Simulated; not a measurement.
Reactions of CHF$_{2}$GeN (`N#[C][GeH]([F])[F]`).

Program: an electronic-structure code. Geometries: PBE0-D4/def2-TZVP. ΔE: electronic, gas phase. CCSD(T)/CBS adds triple-zeta CCSD(T) − MP2 to the extrapolated MP2 energy (def2 sets, frozen cores). This one scheme is used for every species, atoms too. No spin–orbit coupling; open shells (•) take unrestricted orbitals. Spin–orbit coupling would lower the free atoms: a little for C, F; clearly for Ge. For Ge outer-core shells are correlated without core-valence functions, so the limit isn't a true one: a few kJ/mol of doubt a bond, and 10 to 20 or more in all where bonds break to atoms. Scalar relativity is left out up to krypton. Each species was taken in one conformer, which may not be the lowest.

Problem. Order these by ΔE at CCSD(T)/CBS, lowest first. (An estimate is asked.)
A. `N#[C][GeH]([F])[F]` + HCl → `N#[C][GeH]([F])[Cl]` + H–F
B. `N#[C][GeH]([F])[F]` + F• → `N#[C][Ge]([F])[F]`• + H–F
C. `N#[C][GeH]([F])[F]` + CH₃OH → `C[O][GeH]([F])[C]#N` + H–F
D. `N#[C][GeH]([F])[F]` + `NBO` → `N#CB(N)O` + `[F][GeH2][F]`
E. `N#[C][GeH]([F])[F]` + `CC(C)O[SiH2]Cl` → `N#[C][Ge]([F])([F])[Cl]` + `CC(C)O[SiH3]`
F. `N#[C][GeH]([F])[F]` → C• + 2 F• + Ge• + H• + N•
G. `N#[C][GeH]([F])[F]` + CH₃NH₂ → `C[NH][GeH]([F])[F]` + `C#N`
H. `N#[C][GeH]([F])[F]` → `[F][Ge][F]` + `C#N`

Solution. B (-200.0 kJ/mol), D (-47.3 kJ/mol), G (-27.7 kJ/mol), A (-12.2 kJ/mol), C (+13.6 kJ/mol), H (+34.3 kJ/mol), E (+55.8 kJ/mol), F (+2426.2 kJ/mol).

Largest T1 diagnostic: 0.015, for `N#[C][Ge]([F])[F]`•.

Wall-clock times of runs on species here (2 to 15 atoms): PBE0-D4/def2-TZVP relaxation (17 runs), 0.65 s to 2.9 min each on 2 to 4 threads, plus one NVIDIA H100 GPU for one of the runs; PBE0-D4/def2-TZVP vibrational analysis (15 runs), 1.2 s to 4.1 min each on 2 to 4 threads. They ran on various AMD EPYC, Arm Neoverse and Intel Xeon processors (where recorded). Some hosts and some GPUs were shared, and the program was a development build.
